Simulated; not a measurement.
Reaction (formal exchange of groups at a Te–C bond): `[CH3][AlH][CH2][TeH]` + `C[O][GeH3]` → `[GeH3][O]C[TeH]` + `[CH3][AlH][CH3]`

Gas-phase electronic energies from the program, PBE0-D4/def2-TZVP geometries. CCSD(T)/CBS adds triple-zeta CCSD(T) − MP2 to the extrapolated MP2 energy (def2 sets, frozen cores). Functionals use def2-TZVPP. Elements past krypton have def2 core potentials. For Ge, Te outer-core shells are correlated without core-valence functions, which leaves a few kJ/mol of doubt a bond. Scalar relativity is left out up to krypton. Each species was taken in one conformer, which may not be the lowest. Close contacts that the SMILES don't draw, and that count in the energies: Te···Al 2.86 Å in `[CH3][AlH][CH2][TeH]`.

`[CH3][AlH][CH2][TeH]`:

Z-matrix (Å, degrees):
```
C
Al 1 1.955
H 1 1.093 2 111.8
H 1 1.093 2 112.4 3 121.5
H 1 1.096 2 110.4 3 -118.7
C 2 1.957 1 120.3 3 -137.0
Te 2 2.864 1 110.6 3 -82.3
H 2 1.589 1 123.9 3 48.2
H 6 1.091 2 118.4 1 -163.6
H 6 1.088 2 124.9 1 -16.0
H 7 1.658 2 88.1 1 -15.5
```

`C[O][GeH3]`:

```xyz
9

C    -0.926   -0.034   -1.013
O    -0.009    0.809   -0.363
Ge    0.935    0.128    0.983
H    -1.413    0.541   -1.805
H    -1.705   -0.404   -0.333
H    -0.435   -0.902   -1.476
H    -0.034   -0.356    2.080
H     1.821    1.279    1.466
H     1.765   -1.061    0.461
```

`[GeH3][O]C[TeH]`:

Cartesian coordinates in Å:
```
Ge -0.979 -1.134 -0.963
O 0.197 0.176 -0.631
C 0.215 0.724 0.646
Te 1.723 2.252 0.827
H -0.694 -2.300 0.001
H -0.731 -1.507 -2.425
H -2.399 -0.587 -0.727
H 0.433 -0.013 1.426
H -0.720 1.240 0.903
H 2.954 1.149 0.943
```

`[CH3][AlH][CH3]`:

Z-matrix (Å, degrees):
```
C
Al 1 1.954
H 1 1.092 2 113.4
H 1 1.095 2 111.1 3 121.8
H 1 1.096 2 110.4 3 -120.9
C 2 1.954 1 121.2 3 -176.1
H 2 1.595 1 120.2 3 4.5
H 6 1.096 2 110.5 1 -117.3
H 6 1.093 2 113.4 1 3.7
H 6 1.095 2 111.0 1 125.4
```

```tsv
level	ΔE (kJ/mol)
ωB97X-V	23.5
HF/def2-QZVPP	17.9
```

(1) What does CCSD(T)/CBS give? (Best estimate.)

Largest T1 diagnostic among the species: 0.012.

Results:

(1) The program gave: +30.2 kJ/mol. The listed levels differ from it by -6.7, -12.3 kJ/mol.

The D4 term adds +4.3 kJ/mol with B3LYP and +2.3 kJ/mol with PBE0; it sums over pairs of atoms, weighted by their polarisabilities, and B3LYP, whose exchange is more repulsive, gets the larger term. In def2-TZVPP, CCSD(T) changes the Hartree–Fock value by +9.9 kJ/mol (the triples alone add +2.4 kJ/mol) and MP2 changes it by +11.6 kJ/mol.

B3LYP here is the variant with VWN-RPA as its local correlation; programs differ in this.

CCSD(T)/CBS has its own doubt, a few kJ/mol and more with outer-core shells, so smaller differences from it don't rank the levels.

Wall times of runs on species here (9 to 11 atoms): PBE0-D4/def2-TZVPP single point (4 runs), 1.7 to 3.4 s each on 2 to 4 threads; wB97X-V/def2-TZVPP single point (4 runs), 4.2 to 9.5 s each on 2 to 4 threads; MP2/def2-QZVPP single point (4 runs), 13 to 25 s each on 2 to 4 threads; PBE0-D4/def2-TZVP relaxation (4 runs), 9.5 to 33 s each on 2 to 4 threads; CCSD(T)/def2-TZVPP single point (4 runs), 28 s to 3.5 min each on 2 to 4 threads; PBE0-D4/def2-TZVP vibrational analysis (2 runs), 64 to 90 s each on 2 threads. They ran on Arm Neoverse V1 or Intel Xeon 6975P-C (where recorded). Some hosts were shared, so the times are rough. The program was a development build.
